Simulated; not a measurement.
Be2+, 2 electrons, occupied as 1s1 2s1 (not the ground configuration). All-electron calculation, non-relativistic Kohn-Sham, LDA (Slater exchange, Perdew-Zunger correlation), spin-polarised, spherical densities, point nucleus; open shells are filled with parallel spins first. Program: a radial shooting solver on a logarithmic mesh with Libxc functionals.

Unscreened Slater integrals over Kohn-Sham orbitals (cm^-1). They are taken over the spin-up orbitals. Empty in this configuration: 2p.

| integral | value |
|---|---|
| F0(2s,2s) | 113250 |
| F0(2s,1s) | 157990 |
| G0(2s,1s) | 14106 |
| F0(2s,2p) | 118640 |
| G1(2s,2p) | 70149 |
| F0(1s,1s) | 537240 |
| F0(1s,2p) | 173280 |
| G1(1s,2p) | 26950 |
| F0(2p,2p) | 126820 |
| F2(2p,2p) | 60402 |

The run behind this took 0.02 s of wall time on one thread (processor not recorded).
